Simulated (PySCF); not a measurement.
Ligand exchange on a metal centre used in film growth or etching (Zn N(CH3)2-SH). Gas-phase values, no solvent. One relaxed conformer stands for each flexible species; it need not be the lowest.

Calculation: PySCF with PBE-D3(BJ)/def2-TZVP // PBE-D3(BJ)/def2-SVP. 

```json
[
 {"species": "0 of 2 N(CH3)2 replaced by SH ([Zn(N(CH3)2)2])", "charge on the central atom (Mulliken) (e)": "0.05", "charge on the central atom (meta-Löwdin) (e)": "1.07", "HOMO (eV)": "-4.52", "LUMO (eV)": "-1.12", "mean distance from the central atom to its bonded neighbours (Å)": "1.815"},
 {"species": "1 of 2 N(CH3)2 replaced by SH ([Zn(N(CH3)2)(SH)])", "charge on the central atom (Mulliken) (e)": "0.18", "charge on the central atom (meta-Löwdin) (e)": "1.06", "HOMO (eV)": "-4.74", "LUMO (eV)": "-1.50", "mean distance from the central atom to its bonded neighbours (Å)": "1.997"},
 {"species": "2 of 2 N(CH3)2 replaced by SH ([Zn(SH)2])", "charge on the central atom (Mulliken) (e)": "0.32", "charge on the central atom (meta-Löwdin) (e)": "1.05", "HOMO (eV)": "-6.31", "LUMO (eV)": "-1.90", "mean distance from the central atom to its bonded neighbours (Å)": "2.181"}
]
```
